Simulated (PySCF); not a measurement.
Start geometry of `C[C](=S)[GeH2][SH]` from GFN2-xTB (Å):
```
atom  x, y, z in Å
C1    -1.5248   -0.7119   -0.0121
C2    -0.6173    0.3292   -0.5440
S3    -0.8465    1.0562   -1.9740
Ge4    0.9907    0.8299    0.5138
S5     2.4511   -0.8277    0.5106
H6    -0.9588   -1.6309    0.1631
H7    -1.9145   -0.3920    0.9573
H8    -2.3504   -0.9150   -0.6915
H9     1.5839    2.0704   -0.1040
H10    0.6591    1.0684    1.9682
H11    2.5328   -0.8739   -0.8134
```

Q: What comes out of this run: PBE0-D3(BJ)/def2-SVP geometry optimisation, gas phase (PySCF)?

A: 
```
atom  x, y, z in Å
C1    -1.3266   -0.8224    0.0746
C2    -0.6185    0.3413   -0.5312
S3    -0.9989    0.9999   -1.9662
Ge4    0.9281    1.0599    0.4597
S5     2.4945   -0.5316    0.4756
H6    -0.6007   -1.6237    0.2974
H7    -1.7670   -0.5301    1.0444
H8    -2.1174   -1.2052   -0.5855
H9     1.4253    2.3423   -0.2181
H10    0.6012    1.2631    1.9524
H11    2.6463   -0.5304   -0.8677
```

The energy falls by 0.053 eV over 9 energy and gradient evaluations, the largest force component goes from 0.0132 to 2.7e-04 Eh/bohr, and the atoms move by 0.070 Å rms after alignment. The bond that changes most is Ge4–H10 (ends: germanium bonded to C, S and 2 H; Ge–H hydrogen), which lengthens by 0.031 Å. Bonds longer at the end by more than 0.005 Å: 8 of 10; shorter: 1. Among the angles that change most is C2–Ge4–S5, from 110.2° to 107.1°. Rotational constants go from 3306, 1106, 1053 to 3218, 1134, 1058 MHz. The orientation of the end geometry is arbitrary; only internal coordinates are fixed.

The run used 126 basis functions and 59 SCF cycles in all.

No frequency check. One conformer, not necessarily the lowest.

Time and hardware: the PBE0-D3(BJ)/def2-SVP geometry optimisation behind this (11 atoms in its input) took 63 s on one thread (processor not recorded).
